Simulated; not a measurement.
These are the eigenvalues of the occupied orbitals of an atom or ion with whole-number occupations (hartree). Calculated with a radial shooting solver on a logarithmic mesh with Libxc functionals: scalar-relativistic Kohn-Sham, BLYP, spin-polarised, spherical densities, finite nucleus; Fermi nuclear charge, rms radius of each element as measured or else 0.836 A^(1/3) + 0.57 fm.

orbital  eigenvalue
1s up     -3978.597
1s down   -3978.414
2s up     -924.4554
2s down   -924.3099
2p up     -820.8232
2p down   -820.6278
3s up     -376.5669
3s down   -375.8437
3p up     -346.4804

Which element is it, and in what charge state? The configuration may be excited. Open shells, if any, are filled with parallel spins first.

Answer. Z = 87, francium, charge +74: Fr74+ in [Ne] 3s2 3p1. The list shows which subshells hold electrons but not how many an open one holds; the 1s level, -3978.6 hartree, gives Z - s = 89.2 by -(Z - s)^2/2, which with screening and relativity narrows Z to a few neighbours, and the depths of the outer levels then fix element, charge and occupations together.

The calculation behind this took 0.14 s on one thread (processor not recorded).
